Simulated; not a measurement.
The numbers below are computed, except where a source is named.
All-electron atom: Rf II in [Rn] 5f14 7s1 7p2 (not the ground configuration). Level of theory: non-relativistic Kohn-Sham, PBE, spin-polarised, spherical densities, point nucleus; open shells are filled with parallel spins first (spin-orbit coupling, left out, can overturn this in heavy ions); relativity is left out, which matters for an element this heavy (a radial shooting solver on a logarithmic mesh with Libxc functionals).

Normalised radial functions P(r) = r R(r), r in bohr:

```
   r/bohr * 5f down, o 7p up (the largest magnitude, 1.07, reaches the edge; | marks zero, & curves that meet)
 0.001087                             &
 0.001757                             &
 0.002862                             &
 0.004625                             &
 0.007534                             &
  0.01218                             *o
  0.01984                             *o
  0.03206                             * o
  0.05222                             o *
  0.08439                           o |     *
   0.1375                            o|             *
   0.2222                             |  o           *
   0.3619                         *  o|
   0.5849  *                      o   |
   0.9453   *                         |    o
     1.54                  *          |    o
    2.489                    o      * |
    4.054              o              *
    6.552                        o    *
    10.67                             &
```

5f down: eigenvalue -43.643 eV, 1 radial node at r = 0.338 bohr, <r> = 0.878 bohr, 90 % of the charge inside 1.36 bohr. 7p up: eigenvalue -8.871 eV, 5 radial nodes at r = 0.0574, 0.156, 0.346, 0.743, 1.85 bohr, <r> = 3.99 bohr, 90 % of the charge inside 5.67 bohr.

Cost: the run behind this took 0.3 s on one thread (processor not recorded).
